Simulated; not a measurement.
Reactions of `[NH2][GaH][OH]`.

Isolated molecules relaxed with PBE0-D4/def2-TZVP; ΔE leaves out vibrations. CCSD(T)/CBS adds triple-zeta CCSD(T) − MP2 to the extrapolated MP2 energy (def2 sets, frozen cores). This one scheme is used for every species, atoms too. Functionals use def2-TZVPP. Open shells (•) are unrestricted, without spin–orbit coupling. For Br, Ga, Se outer-core shells are correlated without core-valence functions, so the limit isn't a true one: a few kJ/mol of doubt a bond, and 10 to 20 or more in all where bonds break to atoms. Scalar relativity is left out up to krypton. Each species was taken in one conformer, which may not be the lowest.

```
                                                             reaction  CCSD(T)/CBS(def2) (eV)
                       `[NH2][GaH][OH]` + HCl → `[OH][GaH][Cl]` + NH₃                   -0.85
      `[NH2][GaH][OH]` + `[CH3][ZnH]` → `[NH2][GaH2]` + `O[CH2][ZnH]`                       ?
                `[NH2][GaH][OH]` + `CCF` → `C[CH](F)[GaH][NH2]` + H₂O                    0.90
                     `[NH2][GaH][OH]` + H₂Se → `[OH][GaH][SeH]` + NH₃                       ?
                        `[NH2][GaH][OH]` + H–F → `[OH][GaH][F]` + NH₃                       ?
               `[NH2][GaH][OH]` + `[SiH3]`• → `[NH2][Ga][OH]`• + SiH₄                   -0.29
              `[NH2][GaH][OH]` + `C=NCS` → `C=N[CH2][GaH][OH]` + `NS`                    1.14
`[NH2][GaH][OH]` + `CO[SiH](Br)OC` → `C[O][GaH][OH]` + `CO[SiH](N)Br`                    0.30
                    `[NH2][GaH][OH]` + H₂Se → `[NH2][GaH][SeH]` + H₂O                   -0.53
                             `[NH2][GaH][OH]` → `[NH2][Ga][OH]`• + H•                    3.92
```

**Question.** Fill in the missing values. (An estimate is asked.)

**Answer.** Computed: `[NH2][GaH][OH]` + `[CH3][ZnH]` → `[NH2][GaH2]` + `O[CH2][ZnH]`: +1.97 eV; `[NH2][GaH][OH]` + H₂Se → `[OH][GaH][SeH]` + NH₃: -0.67 eV; `[NH2][GaH][OH]` + H–F → `[OH][GaH][F]` + NH₃: -0.43 eV.

Largest T1 diagnostic: 0.016, for `[NH2][Ga][OH]`•.

Wall times of runs on species here (2 to 13 atoms): PBE0-D4/def2-TZVPP single point (24 runs), 0.15 to 7.5 s each on 2 to 4 threads, plus one NVIDIA H100 GPU for one of the runs; PBE0-D4/def2-TZVP vibrational analysis (20 runs), 0.8 s to 2.4 min each on 2 to 4 threads, plus one NVIDIA H100 GPU for one of the runs. They ran on various AMD EPYC and Arm Neoverse processors (where recorded). Some hosts and some GPUs were shared, so the times are rough. The program was a development build.
